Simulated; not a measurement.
Be3+, configuration 1s1.

All-electron calculation, non-relativistic Kohn-Sham, r2SCAN, spin-polarised, spherical densities, point nucleus; open shells are filled with parallel spins first; meta-GGA in the generalised Kohn-Sham scheme. Program: a radial shooting solver on a logarithmic mesh with Libxc functionals.

Energy parts (eV):
part                    energy
total                 -217.695
kinetic                217.695
electron-nucleus      -435.382
Hartree                 33.960
exchange-correlation   -33.969

Orbitals (lengths in bohr, moments of r in powers of bohr; r(max) is where P^2 peaks; r(90%) holds 90 % of the orbital's charge):
| orbital | occ. | eigenvalue (eV) | r(90%) | r(max) | <1/r> | <r^2> |
|---|---|---|---|---|---|---|
| 1s up | 1 | -195.2253 | 0.668 | 0.2492 | 4.000 | 0.1890 |

The highest occupied level is 1s up at -195.23 eV. Virial ratio -V/T = 2.00000. The electron density at the nucleus is 20.49 e/bohr^3. The spin density at the nucleus is 20.49 e/bohr^3 (1s 20.49), a Fermi contact field of 1.07e+03 T. The density falls to 0.001 e/bohr^3 at r = 1.25 bohr.

Time and hardware: the run behind this needed 0.04 s (wall time) on one thread (processor not recorded).
